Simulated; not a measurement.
Gas-phase electronic energies from the program, PBE0-D4/def2-TZVP geometries. CCSD(T)/CBS is the MP2 limit (def2-TZVPP, def2-QZVPP) plus CCSD(T) − MP2 in def2-TZVPP, frozen cores. This one scheme is used for every species. DFT in def2-TZVPP. Scalar relativity is left out up to krypton. One conformer a species, not always the lowest.

`[CH3][Zn][N](C)C` + NH₃ → `[CH3][Zn][NH2]` + `CNC`  (ligand exchange at a Zn–N bond)

`[CH3][Zn][N](C)C`:

Cartesian coordinates in Å:
```
C -2.966 0.123 -0.552
Zn -1.073 0.043 -0.200
N 0.714 -0.028 0.133
C 1.721 -0.046 -0.891
C 1.280 -0.080 1.451
H -3.450 0.859 0.095
H -3.439 -0.846 -0.383
H -3.149 0.415 -1.589
H 2.339 -0.958 -0.848
H 1.277 -0.003 -1.890
H 2.413 0.809 -0.806
H 1.877 -0.995 1.610
H 1.952 0.773 1.648
H 0.504 -0.064 2.221
```

NH₃:

Cartesian coordinates in Å:
```
N -0.186 0.015 -0.211
H 0.630 0.590 -0.385
H -0.587 0.326 0.664
H 0.144 -0.931 -0.068
```

`[CH3][Zn][NH2]`:

Cartesian coordinates in Å:
```
C -0.124 1.111 1.183
Zn 0.049 -0.193 -0.225
N 0.329 -1.382 -1.577
H 0.521 0.855 2.027
H -1.152 1.165 1.547
H 0.166 2.104 0.831
H -0.206 -1.295 -2.428
H 0.417 -2.364 -1.359
```

`CNC`:

Z-matrix (Å, degrees):
```
C
N 1 1.445
H 1 1.094 2 109.4
H 1 1.092 2 110.0 3 117.9
H 1 1.104 2 114.0 3 -120.2
C 2 1.445 1 112.8 3 65.3
H 2 1.011 1 109.8 3 -171.9
H 6 1.104 2 114.0 1 54.9
H 6 1.094 2 109.4 1 -65.3
H 6 1.092 2 110.0 1 176.8
```

Task: Is it downhill or uphill in electronic energy at CCSD(T)/CBS, and by how much? (Estimate.)

Result: the program gave: Downhill: ΔE = -0.09 eV.

Task: What do these levels give: PBE-D4, revPBE-D4, BLYP-D4, PBE0-D4, ωB97X-V, PBE0, r2SCANh, RPA@PBE/def2-TZVPP, MP2/def2-SVP, HF/def2-TZVPP, SCS-MP2/def2-QZVPP, CCSD/CBS(def2)? (Estimate.)

Result: the program gave: PBE-D4 -0.06, revPBE-D4 -0.04, BLYP-D4 -0.05, PBE0-D4 -0.08, ωB97X-V -0.11, PBE0 -0.12, r2SCANh -0.09, RPA@PBE/def2-TZVPP -0.06, MP2/def2-SVP 0.04, HF/def2-TZVPP -0.19, SCS-MP2/def2-QZVPP -0.09, CCSD/CBS(def2) -0.11 eV.

Largest T1 diagnostic among the species: 0.014.

At CCSD(T), def2-SVP lies +0.12 eV from the extrapolated value and def2-TZVPP +0.02 eV. In def2-TZVPP, CCSD(T) changes the Hartree–Fock value by +0.13 eV (the triples alone add +0.02 eV) and MP2 changes it by +0.14 eV.

Wall times of runs on species here (4 to 14 atoms): CCSD(T)/def2-SVP single point (2 runs), 0.51 to 1.4 s each on 2 threads; BLYP-D4/def2-TZVPP single point (4 runs), 0.46 to 5.5 s each on 2 to 4 threads; PBE0-D4/def2-TZVPP single point (4 runs), 0.46 to 7.5 s each on 2 to 4 threads; CCSD(T)/def2-QZVPP single point, 10 s on 2 threads; MP2/def2-QZVPP single point, 12 s on 2 threads; PBE0-D4/def2-TZVP vibrational analysis (4 runs), 7.5 s to 2.3 min each on 2 to 4 threads, plus one NVIDIA H100 GPU for one of the runs. They ran on AMD EPYC 7R13 or Arm Neoverse V2 (where recorded). Some hosts and some GPUs were shared with other jobs. The program was a development build.
